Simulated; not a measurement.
Reactions of C4H11B (`BCC(C)C`).

Isolated molecules relaxed with PBE0-D4/def2-TZVP; ΔE leaves out vibrations. CCSD(T)/CBS is the MP2 limit (def2-TZVPP, def2-QZVPP) plus CCSD(T) − MP2 in def2-TZVPP, frozen cores. This one scheme is used for every species, atoms too. Open shells (•) are unrestricted, without spin–orbit coupling. Spin–orbit coupling would lower the free atoms: a little for B, C. Elements past krypton have def2 core potentials. For Ga, Te outer-core shells are correlated without core-valence functions, so the limit isn't a true one: a few kJ/mol of doubt a bond, and 10 to 20 or more in all where bonds break to atoms. Scalar relativity is left out up to krypton. Each species was taken in one conformer, which may not be the lowest.

```json
{"reaction": "`BCC(C)C` + `FC1N[SiH2]1` → `BN1[SiH2]C1F` + `CC(C)C`", "HF/CBS(def2) (kJ/mol)": "-140"}
{"reaction": "`BCC(C)C` + `C[Si](O)(O)O` → `BO[Si](C)(O)O` + `CC(C)C`", "HF/CBS(def2) (kJ/mol)": "-150"}
{"reaction": "`BCC(C)C` + `[SiH3]CS` → `BCSC[SiH3]` + propane", "HF/CBS(def2) (kJ/mol)": "4"}
{"reaction": "`BCC(C)C` + silanol → `CC(C)O[SiH3]` + `BC`", "HF/CBS(def2) (kJ/mol)": "12"}
{"reaction": "`BCC(C)C` → B• + 4 C• + 11 H•", "HF/CBS(def2) (kJ/mol)": "4760"}
{"reaction": "`BCC(C)C` → `BC(C)C` + `[CH2]` (triplet)", "HF/CBS(def2) (kJ/mol)": "298"}
{"reaction": "`BCC(C)C` → BH₃ + isobutene", "HF/CBS(def2) (kJ/mol)": "98"}
{"reaction": "`BCC(C)C` + `OB(O)[TeH]` → `CC(C)[Te]B(O)O` + `BC`", "HF/CBS(def2) (kJ/mol)": "-5"}
{"reaction": "`BCC(C)C` + silanol → `BCO[SiH3]` + propane", "HF/CBS(def2) (kJ/mol)": "40"}
{"reaction": "`BCC(C)C` + `[OH][GaH2]` → `B[O][GaH2]` + `CC(C)C`", "HF/CBS(def2) (kJ/mol)": "-155"}
```

Give the CCSD(T)/CBS values in the same order. (An estimate is asked.)

Computed: -134, -137, 6, 27, 6151, 448, 133, -23, 62, -134 kJ/mol.

Largest T1 diagnostic: 0.016, for `B[O][GaH2]`.

Wall-clock times of runs on species here (3 to 16 atoms): PBE0-D4/def2-TZVPP single point (21 runs), 0.45 to 6 s each on 2 to 4 threads, plus one NVIDIA H100 GPU for 2 of the runs; PBE0-D4/def2-TZVP vibrational analysis (18 runs), 1.9 s to 5.3 min each on 2 to 4 threads, plus one NVIDIA H100 GPU for one of the runs. They ran on various AMD EPYC, Arm Neoverse and Intel Xeon processors (where recorded). Some hosts and some GPUs were shared with other jobs. The program was a development build.
